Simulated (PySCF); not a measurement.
Molecule: SMILES C[Se]CO[SiH3], C2H8OSeSi.

Atoms are numbered as in `[CH3:1][Se:2][CH2:3][O:4][SiH3:5]`. Hydrogens are named by the atom that carries them.

Geometry PBE0-D3(BJ)/def2-SVP throughout; GIAO in PySCF 2.14, gas phase, one conformer, non-relativistic; equivalent atoms averaged; basis pcSseg-1.

Q: How do the absolute shieldings σ depend on the functional? (ppm; last column core-seconds on 1 thread of an Arm Neoverse V2, shared host)

A: 
```csv
functional,kind,C3,C1,Se2,O4,Si5,H(C3),H(Si5),H(C1),core-s
HF,Hartree–Fock,129.6,182.5,1816.7,337.8,432.6,27.18,27.43,29.76,7.6
LDA,LDA,100.6,170.1,1502.4,300.4,351.6,25.57,25.70,28.84,16
PBE,GGA,102.6,168.3,1514.3,294.3,371.8,26.03,26.30,29.21,20
BLYP,GGA,96.3,162.6,1440.7,288.8,366.4,26.19,26.61,29.34,20
BP86,GGA,102.1,167.6,1507.2,294.0,370.7,26.09,26.39,29.26,21
OPBE,GGA,111.8,173.0,1570.0,297.4,393.6,26.12,26.40,29.25,20
KT2,GGA,107.4,172.1,1569.7,293.3,396.2,25.96,26.34,29.17,20
KT3,GGA,107.9,170.0,1539.3,291.0,403.7,26.19,26.68,29.32,20
B97-D,GGA,102.5,165.6,1477.9,293.4,386.5,26.25,26.73,29.36,22
B3LYP,global hybrid,104.0,167.5,1525.2,301.9,378.1,26.41,26.75,29.40,21
PBE0,global hybrid,111.5,173.7,1613.2,309.3,386.7,26.33,26.54,29.31,14
mPW1PW91,global hybrid,110.6,172.5,1602.5,308.1,385.5,26.39,26.64,29.35,18
WP04,global hybrid,96.2,157.7,1394.0,289.1,380.2,26.83,27.56,29.62,15
B97-2,global hybrid,110.9,171.9,1583.8,306.2,393.4,26.43,26.75,29.39,14
BHandHLYP,global hybrid,114.0,173.6,1637.2,317.5,397.1,26.68,26.99,29.49,14
CAM-B3LYP,range-separated hybrid,109.9,172.6,1560.3,313.9,380.8,26.48,26.71,29.41,20
wB97X-D,range-separated hybrid,113.5,174.6,1601.7,314.6,386.6,26.57,26.72,29.48,20
LC-wPBE,range-separated hybrid,120.3,180.5,1634.3,326.8,388.5,26.66,26.71,29.50,26
```

Q: Which nucleus moves most, in ppm?

A: Se2 (selenium bonded to 2 C): from 1394.0 ppm with WP04 to 1816.7 ppm with HF. The smallest spread is 0.92 ppm, at H(C1). Proton shifts span only some 12 ppm, so a few tenths of a ppm matter as much there as several ppm in carbon.

Relativistic effects, spin–orbit coupling among them, are left out; they matter for Se and for the light atoms bonded to it.
